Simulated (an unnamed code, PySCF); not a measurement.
Process, species as SMILES: C[SiH](Cl)N[SiH3] -> C[Si@H](Cl)N[SiH2] + H atom (the H-Si bond at the site shown breaks; other sites are not compared here)
Geometries: B3LYP-D3(BJ)/def2-TZVP minima from the unnamed code, one conformer each, not searched for the lowest. Frequencies are from the unnamed code or PySCF.

Wanted: bond dissociation energy (0 K, with B3LYP-D3(BJ) harmonic zero-point energies), in kcal/mol. Cores are frozen in the correlated levels unless marked. Open shells are spin-unrestricted. Spin-orbit coupling is left out. No relativistic terms. Basis-set limits of correlation are two-point, X^-3; Hartree-Fock from the larger set.

CCSD(T)/CBS(cc-pV(T+d)Z,cc-pV(Q+d)Z) (unnamed code) gives 90.6 kcal/mol.

### Question
Another calculation gave 81.8 kcal/mol. Which level was it?
A. B97M-V/def2-TZVPD (unnamed code)
B. r2SCAN/def2-TZVPD (unnamed code)
C. SVWN5/def2-TZVPD (unnamed code)
D. revPBE/def2-TZVPD (unnamed code)

### Answer
D, revPBE/def2-TZVPD (unnamed code). The others give 88.0 (B97M-V), 84.8 (r2SCAN), 92.0 (SVWN5) kcal/mol.
